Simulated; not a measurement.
Reactions of CH$_{3}$ClO$_{2}$Si, SMILES `O=C[SiH](O)Cl`.

Gas-phase electronic energies from the program, PBE0-D4/def2-TZVP geometries. CCSD(T)/CBS adds triple-zeta CCSD(T) − MP2 to the extrapolated MP2 energy (def2 sets, frozen cores). This one scheme is used for every species. Elements past krypton have def2 core potentials. For Br, Sn outer-core shells are correlated without core-valence functions, which leaves a few kJ/mol of doubt a bond. Scalar relativity is left out up to krypton. One conformer a species, not always the lowest.

Problem. Order these by ΔE at CCSD(T)/CBS, lowest first. (Best estimate.)
A. `O=C[SiH](O)Cl` + NH₃ → `N[SiH](O)Cl` + `C=O`
B. `O=C[SiH](O)Cl` + HBr → `O[SiH](Cl)Br` + `C=O`
C. `O=C[SiH](O)Cl` + `[OH][SnH2][OH]` → `O=C[SiH2]Cl` + `[OH][SnH]([OH])[OH]`
D. `O=C[SiH](O)Cl` + `N=C([SiH3])S` → `O=C[SiH](O)S` + `N=C([SiH3])Cl`
E. `O=C[SiH](O)Cl` + `OCCCF` → `O=C[SiH](O)CO` + `FCCCl`
F. `O=C[SiH](O)Cl` + `BB1OC1F` → `B[SiH](O)C=O` + `FC1OB1Cl`
G. `O=C[SiH](O)Cl` + `[SiH3][CH2][SnH2][SH]` → `O=C[SiH]([SiH3])Cl` + `O[CH2][SnH2][SH]`

Solution. B (-1.17 eV), A (-0.87 eV), D (+0.46 eV), F (+0.60 eV), C (+0.76 eV), E (+1.58 eV), G (+2.30 eV).

Largest T1 diagnostic: 0.016, for `BB1OC1F`.

Wall times of runs on species here (2 to 12 atoms): PBE0-D4/def2-TZVP relaxation (21 runs), 2.4 s to 3.4 min each; PBE0-D4/def2-TZVP vibrational analysis (13 runs), 3.5 s to 4.1 min each. They ran on 2 to 4 threads of various AMD EPYC, Arm Neoverse and Intel Xeon processors (where recorded). Some hosts were shared with other jobs. The program was a development build.
